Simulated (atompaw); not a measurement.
## Cutoff test, W, PAW (atompaw)

atompaw 4.2.0.5 input, output lines left out:

```
W 74
GGA-PBE scalarrelativistic loggrid 2001 logderivrange -4 5 226
6 6 5 4 0 0
6 1 0
5 2 4
0 0 0
c
c
c
c
c
v
c
c
c
c
v
c
c
v
v
3
3.00 2.95 2.80 2.20
y
3.6
n
y
0.7
n
y
0.05
n
y
-2.15
n
bloechl sinc
bessel
```

The pseudo-atom Hamiltonian at the reference potential is diagonalised in spherical Bessel functions j_l(qr) that vanish at 20 bohr, with q² up to the cutoff. All-electron valence levels (Ry): 6s -0.4199, 6p -0.1000, 5d -0.3293, 4f -2.4407.

Task: How do the lowest levels (Ry) of each channel move with the cutoff, and are there ghosts?

Result:

| cutoff (Ry) | s #1 | s #2 | p #1 | p #2 | d #1 | f #1 | Σ f·Δε (mRy) |
| --- | --- | --- | --- | --- | --- | --- | --- |
| 8 | -0.4198 | 0.0018 | -0.0999 | 0.0495 | -0.2599 | -2.4090 | 721.2 |
| 10 | -0.4198 | 0.0018 | -0.1000 | 0.0495 | -0.2949 | -2.4220 | 399.3 |
| 12 | -0.4199 | 0.0018 | -0.1000 | 0.0495 | -0.3140 | -2.4285 | 231.4 |
| 15 | -0.4199 | 0.0018 | -0.1000 | 0.0494 | -0.3233 | -2.4334 | 125.9 |
| 18 | -0.4199 | 0.0018 | -0.1000 | 0.0494 | -0.3281 | -2.4354 | 78.8 |
| 21 | -0.4199 | 0.0018 | -0.1831 | -0.1000 | -0.3289 | -2.4370 | 52.7 |
| 30 | -0.4199 | 0.0018 | -0.5496 | -0.1000 | -0.3293 | -2.4400 | 8.9 |
| 35 | -0.4199 | 0.0018 | -0.5623 | -0.1000 | -0.3293 | -2.4405 | 2.4 |
| 40 | -0.4199 | 0.0018 | -0.5641 | -0.1000 | -0.3293 | -2.4406 | 1.0 |
| 45 | -0.4199 | 0.0018 | -0.5644 | -0.1000 | -0.3293 | -2.4406 | 0.1 |
| 50 | -0.4199 | 0.0018 | -0.5644 | -0.1000 | -0.3293 | -2.4407 | 0.0 |
| 400 | -0.4199 | 0.0018 | -0.5644 | -0.1000 | -0.3293 | -2.4407 | 0.0 |

Result: ghost state, extra bound levels that the all-electron valence spectrum of the same l lacks: p at -7.7 eV (a true bound ghost makes a file unfit for plane-wave use); 10 mRy is reached at 30 Ry and 1 mRy at 40 Ry.

Cost: the atompaw run behind this took 20 s of wall time on one thread (processor not recorded).
